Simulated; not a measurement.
Consider the formal exchange of groups at the Si–O bond: `C[SiH2]O[SiH2]Cl` + `C=C[Si](Cl)(Cl)Cl` → `Cl[SiH2]/C=C\[Si](Cl)(Cl)Cl` + `C[SiH2]O`.

Isolated molecules relaxed with PBE0-D4/def2-TZVP; ΔE leaves out vibrations. CCSD(T)/CBS adds triple-zeta CCSD(T) − MP2 to the extrapolated MP2 energy (def2 sets, frozen cores). This one scheme is used for every species. DFT in def2-TZVPP. Each species was taken in one conformer, which may not be the lowest.

`C[SiH2]O[SiH2]Cl`:

Z-matrix (Å, degrees):
```
C
Si 1 1.856
H 1 1.092 2 110.9
H 1 1.092 2 110.8 3 120.4
H 1 1.093 2 110.2 3 -119.8
O 2 1.650 1 110.5 3 -59.0
H 2 1.488 1 110.7 3 -179.5
H 2 1.484 1 111.3 3 59.1
Si 6 1.616 2 144.9 1 -78.0
Cl 9 2.058 6 110.3 2 44.9
H 9 1.479 6 110.9 2 -73.1
H 9 1.476 6 109.0 2 162.8
```

`C=C[Si](Cl)(Cl)Cl`:

Z-matrix (Å, degrees):
```
Si
C 1 1.836
Cl 1 2.037 2 110.3
Cl 1 2.036 2 110.9 3 120.6
Cl 1 2.037 2 110.3 3 -118.8
C 2 1.329 1 123.8 3 -120.6
H 2 1.088 1 116.7 3 59.4
H 6 1.085 2 121.8 1 0.0
H 6 1.086 2 121.6 1 180.0
```

`Cl[SiH2]/C=C\[Si](Cl)(Cl)Cl`:

Z-matrix (Å, degrees):
```
Si
C 1 1.863
Cl 1 2.054 2 108.6
H 1 1.477 2 112.0 3 120.1
H 1 1.482 2 108.9 3 -116.9
C 2 1.336 1 128.0 3 -109.1
H 2 1.091 1 114.9 3 71.5
Si 6 1.853 2 127.7 1 2.1
H 6 1.091 2 118.6 1 -179.1
Cl 8 2.036 6 107.6 2 172.1
Cl 8 2.037 6 112.0 2 -69.1
Cl 8 2.034 6 111.8 2 53.0
```

`C[SiH2]O`:

Cartesian coordinates in Å:
```
C -0.689 -0.804 -0.505
Si 0.622 0.437 -0.045
O 0.139 1.452 1.165
H -0.347 -1.425 -1.338
H -1.611 -0.304 -0.810
H -0.921 -1.469 0.331
H 0.925 1.326 -1.193
H 1.861 -0.294 0.353
H 0.022 1.080 2.040
```

```json
{"level": "r2SCAN-D4", "ΔE (kJ/mol)": "133.5", "difference from CCSD(T)/CBS": "-1.4"}
{"level": "PBE0-D4", "ΔE (kJ/mol)": "125.1", "difference from CCSD(T)/CBS": "-9.8"}
{"level": "r2SCANh-D4", "ΔE (kJ/mol)": "134.8", "difference from CCSD(T)/CBS": "-0.1"}
{"level": "CAM-B3LYP-D4", "ΔE (kJ/mol)": "140.2", "difference from CCSD(T)/CBS": "5.3"}
{"level": "PBE0", "ΔE (kJ/mol)": "129.7", "difference from CCSD(T)/CBS": "-5.2"}
{"level": "r2SCANh", "ΔE (kJ/mol)": "136.5", "difference from CCSD(T)/CBS": "1.6"}
{"level": "LC-ωPBE", "ΔE (kJ/mol)": "134.5", "difference from CCSD(T)/CBS": "-0.4"}
{"level": "CCSD(T)/def2-TZVPP", "ΔE (kJ/mol)": "135.0", "difference from CCSD(T)/CBS": "0.1"}
{"level": "HF/CBS(def2)", "ΔE (kJ/mol)": "166.6", "difference from CCSD(T)/CBS": "31.7"}
{"level": "MP2/CBS(def2)", "ΔE (kJ/mol)": "134.4", "difference from CCSD(T)/CBS": "-0.5"}
{"level": "CCSD(T)/CBS", "ΔE (kJ/mol)": "134.9", "difference from CCSD(T)/CBS": "0"}
```

Largest T1 diagnostic among the species: 0.010.

The D4 term adds −7.7 kJ/mol with B3LYP and −4.5 kJ/mol with PBE0; it sums over pairs of atoms, weighted by their polarisabilities, and B3LYP, whose exchange is more repulsive, gets the larger term. In def2-TZVPP, CCSD(T) changes the Hartree–Fock value by −29.1 kJ/mol (the triples alone add −4.7 kJ/mol) and MP2 changes it by −29.7 kJ/mol.

B3LYP here is the variant with VWN-RPA as its local correlation; programs differ in this.

CCSD(T)/CBS has its own doubt, a few kJ/mol and more with outer-core shells, so smaller differences from it don't rank the levels.

Wall times of runs on species here (9 to 12 atoms): LC-wPBE/def2-TZVPP single point (4 runs), 2.7 to 5.5 s each on 2 to 4 threads, plus one NVIDIA H100 GPU for one of the runs; CAM-B3LYP-D4/def2-TZVPP single point (4 runs), 1.9 to 9 s each on 2 to 4 threads, plus one NVIDIA H100 GPU for one of the runs; B3LYP-D4/def2-TZVPP single point (4 runs), 3.5 to 12 s each on 2 to 4 threads, plus one NVIDIA H100 GPU for one of the runs; r2SCANh-D4/def2-TZVPP single point (4 runs), 2.3 to 12 s each on 2 to 4 threads, plus one NVIDIA H100 GPU for one of the runs; PBE0-D4/def2-TZVP relaxation (4 runs), 16 s to 3.2 min each on 2 to 4 threads, plus one NVIDIA H100 GPU for one of the runs; PBE0-D4/def2-TZVP vibrational analysis (3 runs), 2.1 to 5.6 min each on 2 to 4 threads. They ran on Arm Neoverse N1 or Arm Neoverse V2 (where recorded). Some hosts and some GPUs were shared, and the program was a development build.
